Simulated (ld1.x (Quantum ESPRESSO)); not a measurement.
## Logarithmic derivatives: technetium, ultrasoft

ld1.x (Quantum ESPRESSO) 7.5 input, shortened:

```
&input
   title='Tc', zed=43., rel=2, dft='PBE', iswitch=3,
   config='[Kr] 4d5 4f-2 5s2 5p0', rel_dist='average'
 /
 &inputp
   pseudotype=3, tm=.true., lloc=-1, rcloc=2.90,
   nlcc=.true.,
   which_augfun='PSQ', rmatch_augfun=1.75
 /
8
5S  1  0   2.00   0.00  2.50  3.00  0.0
5S  1  0   0.00   0.55  2.50  3.00  0.0
5P  2  1   0.00   0.00  2.40  3.78  0.0
5P  2  1   0.00   1.55  2.40  3.78  0.0
4D  3  2   5.00   0.00  2.15  2.55  0.0
4D  3  2   0.00   0.80  2.15  2.55  0.0
4F  4  3  -2.00   0.05  2.00  2.55  0.0
4F  4  3  -2.00   1.10  2.00  2.55  0.0
 &test
   configts(1)='4d5 5s2 5p0'
 /
```

Open shells are filled in proportion to 2j + 1 (rel_dist='average').

The phase is arctan(r·u′/u) with u = r·R(r), unwrapped; energies in Ry, scanned from -2 to 5 Ry. A pole is an energy at which the radial function vanishes at the test radius. The pseudo phase is shifted by a multiple of π to meet the all-electron one at the reference energy, and phase errors are pseudo minus all-electron; the curves can meet again beyond the range given. Levels narrower than the energy grid can be missing from the lists of poles.

**Question.** For each channel, where are the poles, and over which energies does the pseudopotential scatter like the atom?

**Answer.**

```csv
channel,radius (bohr),reference energy (Ry),"poles, all-electron","poles, pseudo",unbroken range about the reference energy with phases within 0.05 rad,phase error 1 Ry above the reference energy (rad)
s,4.09,-0.37,"0.01, 3.13","0.01, 2.87, 3.65",below 3.0,-0.000
p1/2,4.09,-0.11,"0.56, 3.82","0.56, 3.32",below 3.3,-0.001
p3/2,4.09,-0.10,"0.62, 3.92","0.62, 3.35",below 2.0,-0.001
d3/2,4.09,-0.50,"-0.47, 1.75","-0.47, 1.75",below 3.3,-0.000
d5/2,4.09,-0.48,"-0.44, 1.77","-0.44, 1.77",below 3.3,-0.000
f5/2,4.09,0.05,"1.62, 3.73","1.62, 3.81",below 2.5,+0.000
f7/2,4.09,0.05,"1.62, 3.73","1.62, 3.82",below 2.5,+0.000
```

Phases in the d5/2 channel:

```
E (Ry)  all-electron  pseudo
 -2.00         1.398   1.398
 -1.76         1.386   1.386
 -1.52         1.372   1.372
 -1.28         1.353   1.353
 -1.04         1.325   1.325
 -0.80         1.274   1.274
 -0.56         0.960   0.960
 -0.32        -1.776  -1.776
 -0.08        -1.901  -1.901
  0.16        -2.047  -2.047
  0.40        -2.383  -2.383
  0.64        -3.370  -3.370
  0.88        -4.209  -4.209
  1.12        -4.482  -4.482
  1.36        -4.603  -4.603
  1.60        -4.675  -4.675
  1.84        -4.727  -4.727
  2.08        -4.773  -4.773
  2.32        -4.820  -4.820
  2.56        -4.878  -4.879
  2.80        -4.969  -4.972
  3.04        -5.160  -5.169
  3.28        -5.825  -5.872
  3.52        -7.126  -7.156
  3.76        -7.522  -7.532
  4.00        -7.658  -7.663
  4.24        -7.727  -7.730
  4.48        -7.770  -7.772
  4.72        -7.800  -7.802
  4.96        -7.825  -7.826
```

Run time: the calculation behind this took 2.1 s (wall time) on one thread (processor not recorded).
